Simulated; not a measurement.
Polarisability of the protactinium ion Pa+, [Rn] 5f2 7s2, at imaginary frequency. Calculated with a radial shooting solver on a logarithmic mesh with Libxc functionals: scalar-relativistic Kohn-Sham, PBE, spin-polarised, spherical densities, finite nucleus; open shells are filled with parallel spins first (spin-orbit coupling, left out, can overturn this in heavy ions); Fermi nuclear charge, rms radius 5.6995 fm. Response by self-consistent Sternheimer equations with the Hartree and adiabatic LDA kernel, the relativistic mass of each level held fixed and spin-orbit coupling left out.

w (hartree)  alpha1(iw) (bohr^3)
0.00266                    85.79
0.0143                     85.28
0.0360                     82.55
0.0697                     74.99
0.118                      61.30
0.186                      44.53
0.280                      29.82
0.413                      19.45
0.605                      12.73
0.892                      8.225
1.35                       5.030
2.12                       2.788
3.59                       1.337
6.94                      0.4943
17.5                      0.1114

Static values: alpha1 = 85.81 bohr^3 (12.72 angstrom^3; uncoupled 177.3). C6 = 1150, triple-dipole C9 = 68810 atomic units. One-pole (London) frequency 4 C6 / (3 alpha1^2) = 0.208 hartree, against 0.353 for minus the highest occupied eigenvalue.

Timing: the run behind this needed 5 s on one thread (processor not recorded).
